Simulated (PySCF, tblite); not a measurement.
Isomers of C5H11NSi3, one GFN2-xTB conformer each. Single-point energies are computed at PBE0/pcSseg-1 (PySCF, gas phase, no added dispersion term), electronic only.

**Question.** Rank them by PBE0/pcSseg-1 energy, lowest first (kcal/mol).
A. `[CH2:1]=[CH:2][CH2:3][Si:4]1([C:5]#[N:6])[SiH2:7][CH2:8][SiH2:9]1` with C1–C2–C3–Si4 101°, C2–C3–Si4–C5 179°
B. `[N:1]#[C:2][CH2:3][C:4]1=[CH:5][SiH2:6][C:7]1([SiH3:8])[SiH3:9]` with C2–C3–C4–C5 -89°

**Answer.** A (0.0), B (25.4).

As drawn, the lower has an Si–Si bond, which the higher lacks. GFN2-xTB itself gives, in the same order: 27.7, 0.0. GFN2-xTB puts N#CCC1=C[SiH2]C1([SiH3])[SiH3] lowest instead.

**Question.** Which frontier levels, dipoles and rotational constants go with these structures?

**Answer.** 
```
                        SMILES  HOMO (eV, PBE0/pcSseg-1)  LUMO (eV)  dipole (D)        A, B, C (MHz)
  C=CC[Si]1(C#N)[SiH2]C[SiH2]1                     -7.48      -1.44        4.06  942.4, 858.0, 635.8
N#CCC1=C[SiH2]C1([SiH3])[SiH3]                     -7.46      -0.91        3.63   1241, 790.3, 720.7
```

**Question.** What happens when harmonic zero-point energies from GFN2-xTB frequencies are added?

**Answer.** 
```
                        SMILES  ZPE (kcal/mol)  electronic (kcal/mol)  with ZPE (kcal/mol)
  C=CC[Si]1(C#N)[SiH2]C[SiH2]1            85.9                    0.0                  0.0
N#CCC1=C[SiH2]C1([SiH3])[SiH3]            80.3                   25.4                 19.7
```

The zero-point energies span 5.6 kcal/mol. The order is unchanged.

Wall-clock times with 20 atoms in the input: PBE0/pcSseg-1 NMR shielding in PySCF (2 runs), 60 to 73 s each. They ran on one thread of Arm Neoverse V1 or Arm Neoverse V2. Each time covers all that its run computed. The hosts were shared with other jobs, which can slow a run.
